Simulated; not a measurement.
Consider the hydrogenolysis of a C–O bond: `OC1=NB1` + H₂ → `B1C=N1` + H₂O.

Calculated with an electronic-structure code (gas phase, PBE0-D4/def2-TZVP geometries, no zero-point term in ΔE). CBS: MP2 limit from def2 TZ/QZ plus the TZ coupled-cluster correction, frozen cores. This one scheme is used for every species. Functionals use def2-TZVPP. B3LYP here is the variant with VWN-RPA as its local correlation; programs differ in this. Each species was taken in one conformer, which may not be the lowest.

`OC1=NB1`:

Cartesian coordinates in Å:
```
O 0.665 -1.287 0.675
C 0.180 -0.220 0.096
N -1.006 0.315 0.088
B -0.005 0.990 -0.671
H -0.048 -1.713 1.178
H 0.216 1.917 -1.367
```

H₂:

Z-matrix (Å, degrees):
```
H
H 1 0.746
```

`B1C=N1`:

Cartesian coordinates in Å:
```
B -0.147 0.151 -0.709
C 0.226 -0.319 0.599
N -0.390 0.826 0.529
H -0.287 0.208 -1.879
H 0.598 -0.866 1.460
```

H₂O:

```xyz
3

O    -0.235   -0.270   -0.153
H     0.674   -0.081   -0.396
H    -0.439    0.351    0.549
```

```json
{"level": "revPBE-D4", "ΔE (kJ/mol)": "-8.9"}
{"level": "r2SCAN-D4", "ΔE (kJ/mol)": "-13.9"}
{"level": "revPBE", "ΔE (kJ/mol)": "-16.4"}
{"level": "BLYP", "ΔE (kJ/mol)": "-19.0"}
{"level": "B3LYP", "ΔE (kJ/mol)": "-25.0"}
{"level": "r2SCANh", "ΔE (kJ/mol)": "-17.6"}
{"level": "CCSD/def2-SVP", "ΔE (kJ/mol)": "-18.8"}
{"level": "MP2/def2-QZVPP", "ΔE (kJ/mol)": "-31.5"}
```

**Question.** What does CCSD(T)/CBS give? (Estimate.)

**Answer.** The calculation gave: -35.3 kJ/mol. The listed levels differ from it by 26.4, 21.4, 18.9, 16.3, 10.3, 17.7, 16.5, 3.8 kJ/mol.

**Question.** What do rigid-rotor, harmonic-oscillator terms from PBE0-D4/def2-TZVP frequencies (298.15 K, 1 bar) make of the CCSD(T)/CBS value? (Best estimate.)

**Answer.** The calculation gave: ΔZPE = +13.9 kJ/mol, ΔH = -21.8 kJ/mol, ΔS = 36 J/(mol·K), ΔG = -32.6 kJ/mol.

Largest T1 diagnostic among the species: 0.014.

From r2SCAN to r2SCAN0 (25 % exact exchange), in def2-TZVPP and without D4, ΔE moves by −7.1 kJ/mol. At CCSD(T), def2-SVP lies +22.1 kJ/mol from the extrapolated value and def2-TZVPP +4.9 kJ/mol. The D4 term adds +3.6 kJ/mol with B3LYP and +1.9 kJ/mol with PBE0; it sums over pairs of atoms, weighted by their polarisabilities, and B3LYP, whose exchange is more repulsive, gets the larger term.

CCSD(T)/CBS has its own doubt, a few kJ/mol and more with outer-core shells, so smaller differences from it don't rank the levels.

Wall-clock times of runs on species here (2 to 6 atoms): CCSD(T)/def2-SVP single point (4 runs), 0.1 to 0.9 s each; PBE0-D4/def2-TZVPP single point (4 runs), 0.05 to 1.2 s each; r2SCAN-D4/def2-TZVPP single point (4 runs), 0.2 to 2.3 s each; CCSD(T)/def2-QZVPP single point (3 runs), 0.15 s to 6 min each; PBE0-D4/def2-TZVP relaxation (4 runs), 0.15 to 13 s each; PBE0-D4/def2-TZVP vibrational analysis (4 runs), 0.15 to 36 s each. They ran on 2 threads of Arm Neoverse V2 (where recorded). Some hosts were shared with other jobs. The program was a development build.
